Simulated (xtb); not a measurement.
xtb input:

```bash
xtb mol.xyz --gfn 2 --sp --chrg 0 --uhf 0
```
mol.xyz:
```
4

Ga    -0.00000000    -0.00000000     0.00000000
F     -1.47532135    -0.91056668     0.00813003
F      0.01674986     1.61779287    -0.62308629
F      1.45857148    -0.70722619     0.61495626
```

Task: Which total energy does the run end on?

Result: -15.53961 Eh (GFN2-xTB).
